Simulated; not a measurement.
(HMg-mu-Me)2 (C₂H₈Mg₂), relaxed as a singlet with RKS r2SCAN-D4/def2-SVP, starting from the GFN2-xTB geometry. Force threshold 0.02 eV/Å.

Another isomer (singlet) lies 0.30 eV lower at PBE0-D4/def2-TZVP; other spin states weren't run for this one.

Start:

| atom | x (Å) | y (Å) | z (Å) |
| --- | --- | --- | --- |
| C1 | -1.034 | -1.367 | -0.765 |
| C2 | 1.195 | 1.437 | 0.193 |
| Mg3 | -0.917 | 1.070 | 0.207 |
| Mg4 | 0.749 | -1.140 | 0.402 |
| H5 | -2.383 | 1.610 | 0.748 |
| H6 | 1.753 | -1.881 | 1.487 |
| H7 | -1.899 | -1.344 | -0.081 |
| H8 | -1.149 | -2.295 | -1.338 |
| H9 | -1.192 | -0.558 | -1.505 |
| H10 | 1.594 | 1.206 | 1.195 |
| H11 | 1.532 | 2.459 | -0.019 |
| H12 | 1.750 | 0.803 | -0.524 |

```tsv
step	energy (eV)	largest force component (eV/Å)	SCF passes
1	-13083.5546	0.984	26
2	-13083.9823	0.543	27
3	-13084.1307	0.400	26
4	-13084.2722	0.286	27
5	-13084.3313	0.336	26
6	-13084.3716	0.160	28
7	-13084.3957	0.045	27
8	-13084.3990	0.264	28
9	-13084.4050	0.035	28
10	-13084.4059	0.006	28
11	-13084.4062	0.017	28
```

Force components are those of the run's own axes.

End:

```xyz
12

C    -1.220   -1.209   -0.498
C     1.227    1.212    0.473
Mg   -0.942    0.995   -0.133
Mg    0.936   -0.997    0.152
H    -2.161    2.180   -0.276
H     2.128   -2.194    0.396
H    -2.035   -1.355    0.240
H    -0.878   -2.245   -0.701
H    -1.741   -0.946   -1.442
H     1.544    1.139    1.534
H     0.973    2.286    0.361
H     2.170    1.133   -0.107
```

By distances, no bond broke or formed. The bond that changes most is C1–Mg3, from 2.63 to 2.25 Å (atoms count from 1).

The force fell under the threshold at step 10, but the optimiser went on. No frequencies were taken in this run, so the end may be a saddle point.

Run time 41 s (2 threads of Intel Xeon Platinum 8259CL on a shared host).
